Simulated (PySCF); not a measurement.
C₆H₉Br.
SMILES with atom numbers: `[Br:1][C@@H:2]1[CH2:3][C@H:4]2[CH2:5][C@@H:6]1[CH2:7]2` (hydrogens: H8 on C2; H9, H10 on C3; H11 on C4; H12, H13 on C5; H14 on C6; H15, H16 on C7)

Level: B3LYP/def2-SVPD in PySCF, non-relativistic, on one gas-phase PBE0-D3(BJ)/def2-SVP geometry that isn't relaxed in the solvent. The solvent is an IEF-PCM continuum (cavity from Bondi-type radii × 1.2), and excitations are vertical TDDFT with non-equilibrium linear response and a frozen core. Only the electrostatic response of the medium enters. Spin–orbit coupling is left out although an atom past zinc is present.

Gas-phase singlets (H = HOMO, L = LUMO):

```
state  E (eV)  λ (nm)      f  leading configuration
   S1   6.001     207  0.002                H→L 97%
   S2   6.067     204  0.001              H-1→L 97%
   S3   7.036     176  0.031              H→L+1 93%
   S4   7.123     174  0.027            H-1→L+1 92%
   S5   7.488     166  0.009              H→L+2 89%
```

Problem. How does the list change in chloroform (ε = 4.711)?

Solution. 
```json
{"state": "S1", "E (eV)": "6.068", "λ (nm)": "204", "f": "0.003", "leading configuration": "H→L 98%", "change by rank (eV)": "+0.067"}
{"state": "S2", "E (eV)": "6.145", "λ (nm)": "202", "f": "0.002", "leading configuration": "H-1→L 98%", "change by rank (eV)": "+0.078"}
{"state": "S3", "E (eV)": "7.161", "λ (nm)": "173", "f": "0.063", "leading configuration": "H→L+1 93%", "change by rank (eV)": "+0.125"}
{"state": "S4", "E (eV)": "7.253", "λ (nm)": "171", "f": "0.071", "leading configuration": "H-1→L+1 92%", "change by rank (eV)": "+0.130"}
{"state": "S5", "E (eV)": "7.472", "λ (nm)": "166", "f": "0.052", "leading configuration": "H-2→L 82%", "change by rank (eV)": "-0.016"}
```

Problem. How does the list change in acetone (ε = 20.49)?

Solution. 
```csv
state,E (eV),λ (nm),f,leading configuration,change by rank (eV)
S1,6.095,203,0.004,H→L 98%,+0.094
S2,6.176,201,0.003,H-1→L 98%,+0.109
S3,7.195,172,0.063,H→L+1 94%,+0.159
S4,7.291,170,0.076,H-1→L+1 93%,+0.168
S5,7.416,167,0.036,H-2→L 83%,-0.072
```

Problem. The ground-state energy changes by -0.111 eV from gas to acetone. By how much does the total energy of gas-phase S1 change?

Solution. E(S1) = E(S0) + excitation energy, so it changes by -0.111 + 0.094 = -0.017 eV: it is lowered less than the ground state, which is what a blue shift means. This is the vertical state, with the slow part of the continuum still set for S0.

Problem. How do the frontier levels move from gas to acetone?

Solution. 
```csv
orbital,gas (eV),solvent (eV),change (eV),"Löwdin shares, gas","Löwdin shares, solvent"
LUMO+2,0.85,1.01,+0.16,"Br1 24 %, H11 10 %, C4 9 %, H8 8 %","Br1 37 %, H11 8 %, C4 7 %, H15 7 %"
LUMO+1,0.41,0.54,+0.13,"Br1 18 %, C5 10 %, H9 8 %, C3 7 %","Br1 32 %, C3 7 %, C7 6 %, H8 6 %"
LUMO,-0.25,-0.28,-0.03,"Br1 54 %, C2 24 %","Br1 60 %, C2 26 %"
HOMO,-7.42,-7.55,-0.13,"Br1 77 %, C2 8 %, C3 5 %","Br1 72 %, C2 8 %, C3 6 %"
HOMO-1,-7.51,-7.67,-0.16,"Br1 80 %, C2 10 %","Br1 76 %, C2 10 %, C6 4 %"
HOMO-2,-8.80,-8.59,+0.21,"C5 15 %, Br1 14 %, C4 14 %, C3 12 %","C4 22 %, C7 16 %, C5 15 %, C3 12 %"
HOMO-3,-8.90,-8.67,+0.23,"C4 19 %, C7 19 %, C5 16 %, C6 15 %","C4 22 %, C6 18 %, C5 17 %, C7 11 %"
```

The HOMO–LUMO gap goes from 7.17 to 7.28 eV. Rows go by rank; for HOMO-3, HOMO-2 and LUMO+1 the atom shares or the degeneracy differ between the runs, so the row needn't follow one orbital.

Run times: 3 timed runs behind this (TDDFT B3LYP/def2-SVPD; inputs of 16 atoms) needed 81 to 90 s of wall time each, on one thread of Intel Xeon Platinum 8259CL. The hosts were shared with other jobs.
